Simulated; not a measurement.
Species: the francium ion Fr25+. Configuration: [Xe] 4f6 6s2 (not the ground configuration). Method: scalar-relativistic Kohn-Sham, PBE, spin-polarised, spherical densities, finite nucleus; open shells are filled with parallel spins first (spin-orbit coupling, left out, can overturn this in heavy ions); Fermi nuclear charge, rms radius 5.6951 fm; computed with a radial shooting solver on a logarithmic mesh with Libxc functionals.

Radial electron density D(r) = 4 pi r^2 rho(r):

```
   r/bohr * D(r) (the largest magnitude, 169, reaches the edge; | marks zero)
  0.00229 |               *
 0.003006 |                    *
 0.003946 |                          *
 0.005221 |                                *
 0.006853 |                                     *
 0.008995 |                                       *
   0.0119 |                                      *
  0.01562 |                                    *
  0.02067 |                                   *
  0.02713 |                                        *
  0.03561 |                                                  *
  0.04712 |                                                      *
  0.06185 |                                                *
  0.08118 |                                          *
   0.1074 |                                                *
    0.141 |                                                 *
   0.1851 |                                 *
   0.2448 |                          *
   0.3214 |                              *
   0.4218 |                    *
   0.5582 |          *
   0.7326 |     *
   0.9616 |  *
    1.272 |*
     1.67 *
    2.192 *
```

D(r) has 4 maxima, at r = 0.00951, 0.0456, 0.125, 0.311 bohr, and minima at 0.0188, 0.0805, 0.230 bohr, inside which lie 1.85, 10.87, 29.60 electrons.

The run behind this took 0.29 s (wall time) on one thread (processor not recorded).
